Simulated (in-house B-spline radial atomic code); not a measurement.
# Ionising Rn3+ with different functionals

Computed with an all-electron radial atomic-structure program (B-spline basis): four-component Dirac-Coulomb Hamiltonian, Fermi nucleus of rms radius 5.6915 fm, spin-restricted, spherical fractional occupations for the functionals. The ionisation energy is the difference of two self-consistent energies, [Xe] 4f14 5d10 6s2 6p3 → [Xe] 4f14 5d10 6s2 6p2, without Breit or QED terms; ε is the level of the shell that loses the electron (mean over j). The electron is taken from both j subshells in proportion to 2j + 1, so the result is a j average, not the step between ground levels.

Hybrids are left out here: with spherical fractional occupations of an open shell their exact exchange keeps a self-interaction that integer-occupation calculations don't have.

| method | rung | ΔSCF (eV) | -ε(6p) (eV) |
| --- | --- | --- | --- |
| LDA VWN5 | LDA | 40.30 | 35.21 |
| relativistic LDA | LDA | 40.26 | 35.18 |
| LDA PW92 | LDA | 40.29 | 35.21 |
| LDA exchange-only | LDA | 38.89 | 33.82 |
| PBE | GGA | 39.93 | 34.88 |
| PBEsol | GGA | 40.01 | 34.96 |
| BLYP | GGA | 39.86 | 34.78 |
| RPBE | GGA | 39.82 | 34.79 |
| PW91 | GGA | ? | ? |
| BP86 | GGA | 40.11 | 35.06 |
| AM05 | GGA | 39.99 | 34.93 |
| OLYP | GGA | ? | ? |

Question: What does OLYP give?

Answer: ΔSCF 39.79 eV, and -ε(6p) = 34.76 eV.

Question: What does PW91 give?

Answer: ΔSCF 40.03 eV, and -ε(6p) = 34.98 eV.

Question: How do they compare with the NIST value?

Answer: NIST lists 37 eV ± 1.7 (tabulated theory, ground level to ground level). Errors run from +1.99 to +3.40 eV; all lie within about twice that uncertainty, so the table can't rank the methods.

Cost: 12 timed runs behind this needed 2.1 to 2.4 s of wall time each (median 2.2 s), on one thread (processor not recorded).
